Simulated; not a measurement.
All-electron atom: U66+ in [Ar] 3d8.

Method: scalar-relativistic Kohn-Sham, r2SCAN, spin-polarised, spherical densities, finite nucleus; open shells are filled with parallel spins first (spin-orbit coupling, left out, can overturn this in heavy ions); meta-GGA in the generalised Kohn-Sham scheme; Fermi nuclear charge, rms radius 5.8571 fm; computed with a radial shooting solver on a logarithmic mesh with Libxc functionals.

Energy parts (eV):
part                       energy
total                  -646720.45
kinetic                 776404.87
electron-nucleus      -1503424.82
Hartree                  88451.91
exchange-correlation     -8152.40

Orbitals (lengths in bohr, moments of r in powers of bohr; r(90%) holds 90 % of the orbital's charge):
orbital  occ.  eigenvalue (eV)  <1/r>      <r>  r(90%)
1s up       1        -120603.5  122.6  0.01365  0.0253
1s down     1        -120603.4  122.6  0.01365  0.0253
2s up       1        -26189.01  29.01  0.05713  0.0892
2s down     1        -26173.96  29.03  0.05711  0.0892
2p up       3        -22528.68  24.24  0.05317  0.0869
2p down     3        -22516.01  24.25  0.05314  0.0869
3s up       1        -9632.359  11.03   0.1438   0.210
3s down     1        -9615.733  11.01   0.1439   0.210
3p up       3        -8593.284  9.696   0.1464   0.218
3p down     3        -8576.845  9.681   0.1466   0.218
3d up       5        -7758.566  8.990   0.1320   0.202
3d down     3        -7737.100  8.981   0.1322   0.203

The highest occupied level is 3d down at -7737.1 eV. The electron density at the nucleus is 6.712e+06 e/bohr^3 (large components only). For comparison, the ionisation energy in NIST's Atomic Spectra Database is 7730 eV (theoretical). In exact Kohn-Sham theory the highest level is minus the ionisation energy; the functional's error, spin-orbit coupling or QED terms that a run lacks, the filling of open shells and the uncertainty of a tabulated value can all part the two. The spin density at the nucleus is -113.0 e/bohr^3 (1s -11.1, 2s -442.0, 3s 340.2). The density falls to 0.001 e/bohr^3 at r = 0.50 bohr.

Time and hardware: the calculation behind this took 0.12 s of wall time on one thread (processor not recorded).
